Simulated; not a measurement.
Species: Bh V. Configuration: [Rn] 5f14 6d3.

Method: non-relativistic Kohn-Sham, PBE, spin-polarised, spherical densities, point nucleus; open shells are filled with parallel spins first (spin-orbit coupling, left out, can overturn this in heavy ions); relativity is left out, which matters for an element this heavy; computed with a radial shooting solver on a logarithmic mesh with Libxc functionals.

Energy parts (eV):
part                       energy
total                  -999643.29
kinetic                 999473.93
electron-nucleus      -2366958.01
Hartree                 382994.26
exchange-correlation    -15153.47

Orbitals (lengths in bohr, moments of r in powers of bohr; <r^-3> diverges for s and p1/2):
orbital  occ.  eigenvalue (eV)  <r^-3>   <1/r>      <r>
1s down     1        -137510.8       -   106.4  0.01412
1s up       1        -137510.8       -   106.4  0.01412
2s up       1        -24626.51       -   25.40  0.05876
2s down     1        -24626.39       -   25.40  0.05876
2p up       3        -23947.96   45090   25.46  0.04946
2p down     3        -23947.86   45090   25.46  0.04946
3s up       1        -6553.942       -   10.14   0.1446
3s down     1        -6553.901       -   10.14   0.1446
3p up       3        -6210.588   10540   10.11   0.1366
3p down     3        -6210.550   10540   10.11   0.1366
3d up       5        -5568.781    1951   10.08   0.1177
3d down     5        -5568.712    1951   10.08   0.1177
4s up       1        -1821.718       -   4.733   0.3005
4s down     1        -1821.652       -   4.733   0.3005
4p up       3        -1654.680    2930   4.666   0.2978
4p down     3        -1654.608    2930   4.666   0.2978
4d up       5        -1340.993   508.1   4.538   0.2895
4d down     5        -1340.903   508.1   4.538   0.2895
4f up       7        -899.8534   141.7   4.350   0.2686
4f down     7        -899.7685   141.7   4.350   0.2686
5s up       1        -451.6267       -   2.302   0.5954
5s down     1        -451.4661       -   2.301   0.5955
5p up       3        -380.4979   791.6   2.217   0.6121
5p down     3        -380.3400   791.4   2.217   0.6121
5d up       5        -252.2697   120.6   2.032   0.6540
5d down     5        -252.0971   120.6   2.032   0.6537
6s up       1        -100.3323       -   1.004    1.289
6s down     1         -98.6400       -   1.012    1.281
5f up       7         -92.7165   23.20   1.648   0.7870
5f down     7         -92.3512   23.34   1.653   0.7835
6p up       3         -78.4932   137.0  0.9125    1.406
6p down     3         -76.5432   140.5  0.9202    1.398
6d up       3         -44.9289   13.91  0.7106    1.775
6d down     0         -42.6641   14.07  0.7114    1.779

The highest occupied level is 6d up at -44.929 eV. Spin moment in Bohr magnetons: 3. The electron density at the nucleus is 8.887e+05 e/bohr^3. The spin density at the nucleus is -3.702 e/bohr^3 (1s -0.027, 2s -0.101, 3s -0.136, 4s 0.005, 5s 0.342, 6s -3.785). Summed over all electrons, <r^2> = 49.02 bohr^2, which gives a Langevin (diamagnetic) susceptibility term of -38.8 x 10^-6 cm^3/mol. The density falls to 0.001 e/bohr^3 at r = 3.37 bohr. For comparison, the ionisation energy in NIST's Atomic Spectra Database is 49.0 eV (semi-empirical). In exact Kohn-Sham theory the highest level is minus the ionisation energy, but local and semilocal functionals leave it too shallow, through self-interaction and a potential that decays too fast; potentials with the right tail come closer. Virial ratio -V/T = 2.00017.

Run time: the calculation behind this needed 0.26 s of wall time on one thread (processor not recorded).
